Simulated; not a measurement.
The numbers below are computed, except where a source is named.
Cm II, 95 electrons, occupied as [Rn] 5f7 7s2.

Level of theory: Dirac Kohn-Sham, PBE, spin-unpolarised, spherical densities, finite nucleus; open shells fill j = l - 1/2 first; Fermi nuclear charge, rms radius 5.8153 fm (a radial shooting solver on a logarithmic mesh with Libxc functionals).

Energy parts (hartree):
total: -31339.3078
kinetic: 39260.4037
electron-nucleus: -81664.4503
Hartree: 11582.6461
exchange-correlation: -517.9073

Orbitals (lengths in bohr, moments of r in powers of bohr; <r^-3> diverges for s and p1/2):
\begin{tabular}{lrrrrr}
orbital & occ. & eigenvalue (hartree) & <1/r> & <r^-3> & <r^4> \\ \hline
1s1/2 & 2 & -4717.465 & 132.4 & - & 1.560e-07 \\
2s1/2 & 2 & -895.9273 & 33.81 & - & 0.00002069 \\
2p1/2 & 2 & -866.3215 & 33.83 & - & 0.00001164 \\
2p3/2 & 4 & -692.1656 & 23.94 & 41290 & 0.00002368 \\
3s1/2 & 2 & -229.5388 & 12.25 & - & 0.0007343 \\
3p1/2 & 2 & -215.7862 & 12.17 & - & 0.0006163 \\
3p3/2 & 4 & -175.2121 & 9.547 & 10440 & 0.001033 \\
3d3/2 & 4 & -153.3382 & 9.451 & 1866 & 0.0006461 \\
3d5/2 & 6 & -145.3092 & 8.946 & 1399 & 0.0007469 \\
4s1/2 & 2 & -60.21496 & 5.255 & - & 0.01458 \\
4p1/2 & 2 & -53.88373 & 5.149 & - & 0.01465 \\
4p3/2 & 4 & -43.07888 & 4.251 & 2820 & 0.02326 \\
4d3/2 & 4 & -32.99038 & 4.075 & 477.4 & 0.02379 \\
4d5/2 & 6 & -31.03224 & 3.898 & 347.8 & 0.02695 \\
4f5/2 & 6 & -17.74974 & 3.647 & 88.19 & 0.02668 \\
4f7/2 & 8 & -17.22108 & 3.580 & 82.06 & 0.02832 \\
5s1/2 & 2 & -13.91362 & 2.363 & - & 0.2491 \\
5p1/2 & 2 & -11.36677 & 2.252 & - & 0.2926 \\
5p3/2 & 4 & -8.67904 & 1.914 & 698.2 & 0.4696 \\
5d3/2 & 4 & -4.93264 & 1.694 & 99.77 & 0.7559 \\
5d5/2 & 6 & -4.53138 & 1.625 & 71.48 & 0.8696 \\
5f5/2 & 6 & -0.54626 & 1.105 & 9.018 & 6.965 \\
5f7/2 & 1 & -0.49510 & 1.074 & 8.127 & 8.157 \\
6s1/2 & 2 & -2.32064 & 0.9948 & - & 5.921 \\
6p1/2 & 2 & -1.56558 & 0.8842 & - & 9.485 \\
6p3/2 & 4 & -1.12749 & 0.7395 & 107.4 & 17.77 \\
7s1/2 & 2 & -0.38492 & 0.3602 & - & 273.1 \\
\end{tabular}

The highest occupied level is 7s1/2 at -10.474 eV. The electron density at the nucleus is 8.671e+06 e/bohr^3. Summed over all electrons, <r^2> = 78.55 bohr^2, which gives a Langevin (diamagnetic) susceptibility term of -62.2 x 10^-6 cm^3/mol. The density falls to 0.001 e/bohr^3 at r = 4.81 bohr.

Run time: the calculation behind this took 0.29 s of wall time on one thread (processor not recorded).
